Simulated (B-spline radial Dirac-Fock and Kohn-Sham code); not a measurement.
## 3d5/2 emission of No⁺

System: No⁺ in the configuration 1s2 2s2 2p6 3s2 3p6 3d10 4s2 4p6 4d10 4f14 5s2 5p6 5d10 5f14 6s2 6p6 6d1 (an excited configuration).

Model: independent-particle rates on relativistic LDA orbitals of the hole state (multipoles up to L = 3, Coulomb Auger matrix elements, transition energies from Dirac-Fock). Program: a radial atomic solver.

```tsv
line	multipole	energy (eV)	width (meV)	share (%)
M5-N3	E1	3271.4	8.14	2.45
M5-N6	E1	4099.3	14.1	4.23
M5-N7	E1	4119.5	276	82.9
M5-O3	E1	4447.9	2.03	0.610
M5-P3	E1	4722.3	0.284	0.0853
M5-O6	E1	4738.6	1.59	0.478
M5-O7	E1	4740.9	30.6	9.19
```

The listed lines hold 100.0 % of the radiative rate. The radiative width is 0.333 eV in the length form and 0.334 eV in the velocity form; the two differ because the transition energies are not eigenvalue differences of the potential that gave the orbitals.

Values without a named source are computed, but for edge energies of neutral atoms, which are taken from tables.
